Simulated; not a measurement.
Fm21+, 79 electrons, occupied as [Xe] 4f14 5d10 6s1 (the NIST ground configuration). All-electron calculation, Dirac Kohn-Sham, BLYP, spin-unpolarised, spherical densities, point nucleus. Program: a radial shooting solver on a logarithmic mesh with Libxc functionals.

Unscreened Slater integrals over Kohn-Sham orbitals (eV). Large and small components are both included. Empty in this configuration: 5f5/2.

integral,value
"F0(6s1/2,6s1/2)",24.072
"F0(6s1/2,5d5/2)",27.465
"G2(6s1/2,5d5/2)",4.9934
"F0(6s1/2,5d3/2)",27.659
"G2(6s1/2,5d3/2)",4.5289
"F0(6s1/2,5p3/2)",28.026
"G1(6s1/2,5p3/2)",3.3685
"F0(6s1/2,5f5/2)",26.654
"G3(6s1/2,5f5/2)",6.2799
"F0(5d5/2,5d5/2)",35.071
"F2(5d5/2,5d5/2)",18.645
"F4(5d5/2,5d5/2)",12.862
"F0(5d5/2,5d3/2)",35.561
"F2(5d5/2,5d3/2)",18.867
"G2(5d5/2,5d3/2)",18.782
"G4(5d5/2,5d3/2)",12.960
"F0(5d5/2,5p3/2)",36.496
"F2(5d5/2,5p3/2)",19.354
"G1(5d5/2,5p3/2)",24.475
"G3(5d5/2,5p3/2)",15.589
"F0(5d5/2,5f5/2)",33.149
"F2(5d5/2,5f5/2)",17.250
"F4(5d5/2,5f5/2)",11.729
"G1(5d5/2,5f5/2)",21.408
"G3(5d5/2,5f5/2)",13.677
"G5(5d5/2,5f5/2)",9.9540
"F0(5d3/2,5d3/2)",36.083
"F2(5d3/2,5d3/2)",19.151
"F0(5d3/2,5p3/2)",37.072
"F2(5d3/2,5p3/2)",19.737
"G1(5d3/2,5p3/2)",25.065
"G3(5d3/2,5p3/2)",15.993
"F0(5d3/2,5f5/2)",33.549
"F2(5d3/2,5f5/2)",17.330
"G1(5d3/2,5f5/2)",21.473
"G3(5d3/2,5f5/2)",13.666
"F0(5p3/2,5p3/2)",38.179
"F2(5p3/2,5p3/2)",20.560
"F0(5p3/2,5f5/2)",34.315
"F2(5p3/2,5f5/2)",17.532
"G2(5p3/2,5f5/2)",16.297
"G4(5p3/2,5f5/2)",11.321
"F0(5f5/2,5f5/2)",31.574
"F2(5f5/2,5f5/2)",16.480
"F4(5f5/2,5f5/2)",11.197

Cost: the run behind this needed 0.26 s (wall time) on one thread (processor not recorded).
